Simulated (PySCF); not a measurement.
Isomers of C4H4F2O and their computed core-level spectra.

Computed with delta-SCF UKS SCAN, pcX-2 on the ionised atom, pcseg-1 elsewhere, spin-free X2C (PySCF 2.14.0). Geometries: GFN2-xTB; isolated species, one conformer each.

Line lists (1s up to Mg, 2p3/2 beyond; areas count atoms within a level, one atom standing for each set equivalent by bonding):
1. C 1s: 291.65 (area 1), 291.67 (area 1), 293.79 (area 1), 295.83 (area 1) eV; O 1s: 538.65 eV; F 1s: 693.23 (area 1), 693.59 (area 1) eV
2. C 1s: 290.90 (area 1), 291.55 (area 1), 292.96 (area 1), 297.73 (area 1) eV; O 1s: 540.67 eV; F 1s: 693.86 eV
3. C 1s: 292.95 (area 1), 293.07 (area 1), 293.11 (area 1), 293.70 (area 1) eV; O 1s: 539.96 eV; F 1s: 691.96 (area 1), 693.53 (area 1) eV

Structures:
A. `COC1=C([C@@H]1F)F`
B. `FC(F)OC1=CC1`
C. `C(/C(F)=C/C)(F)=O`

Problem. Match each list to its structure.

Solution. 
- 1 = C: another candidate has the same counts of sites, so positions decide. C 1s: 291.65 allylic carbon, 291.67 alkene CH carbon, 293.79 vinylic C–F carbon, 295.83 acyl halide carbon; O 1s: 538.65 carbonyl oxygen; F 1s: 693.23 acyl fluorine, 693.59 vinyl fluorine.
- 2 = B: no other candidate has these counts of sites. C 1s: 290.90 alkene CH carbon, 291.55 allylic carbon, 292.96 vinylic carbon bearing oxygen, 297.73 CHF2 carbon; O 1s: 540.67 ether oxygen; F 1s: 693.86 fluorine of a CF2 group (×2).
- 3 = A: another candidate has the same counts of sites, so positions decide. C 1s: 292.95 vinylic carbon bearing oxygen, 293.07 methoxy carbon, 293.11 vinylic C–F carbon, 293.70 sp3 C–F carbon; O 1s: 539.96 ether oxygen; F 1s: 691.96 alkyl fluorine, 693.53 vinyl fluorine.

1 of these hole states is spin-contaminated (⟨S²⟩ 0.85, against 0.75; counted from 0.85) and less certain.

Timing: 3 timed runs behind this (inputs of 11 atoms) needed 56 s to 1.9 min of wall time each, on one thread of Arm Neoverse N1 or Arm Neoverse V2 (where recorded). Some hosts were shared, so the times are rough.
